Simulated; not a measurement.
CH$_{6}$BSbSe. Total charge 0; spin multiplicity 1. Sb takes the def2 core potential. The bonds changed during the relaxation, so this is another structure than the one it started from.

```
atom   x (Å)   y (Å)   z (Å)
 Se1  -0.888   1.537   0.941
  C2  -0.810  -0.458   0.949
  B3   0.379  -0.061   0.040
 Sb4   0.075  -0.050  -2.201
  H5  -0.052   1.702   2.137
  H6  -1.754  -0.805   0.536
  H7  -0.660  -0.801   1.969
  H8   1.468   0.049   0.518
  H9   0.614  -1.669  -2.333
 H10   1.630   0.556  -2.555
```

(1) What are the harmonic wavenumbers in cm⁻¹ at PBE0-D4/def2-TZVP (finite differences of forces, unscaled)? (Best estimate.)

(2) Is this a minimum?

(3) Give the ideal-gas thermochemistry at 298.15 K and 1 bar (rigid rotor, harmonic oscillator; point group C1, symmetry number 1).

(4) Rotational constants (cm⁻¹)?

## Answers

(1) The program gave: 69, 85, 190, 302, 364, 469, 534, 558, 579, 731, 787, 826, 836, 970, 1031, 1041, 1116, 1447, 1947, 1967, 2443, 2626, 3126, 3202.

(2) Yes, all 24 modes are real.

(3) Zero-point energy 163.0 kJ/mol; H(298) − E = 183.8 kJ/mol; entropy 365.5 J/(mol·K), of which translation 176.7, rotation 121.0, vibration 67.9; G(298) − E = 74.8 kJ/mol. Modes under 100 cm⁻¹ are hindered rotations or soft bends, so the harmonic entropy is rough.

(4) 0.2375, 0.02404, 0.02276.

Wall-clock times of runs on this molecule (10 atoms): PBE0-D4/def2-TZVP relaxation, 15 s; PBE0-D4/def2-TZVP vibrational analysis, 98 s. They ran on 4 threads (processor not recorded). The program was a development build.
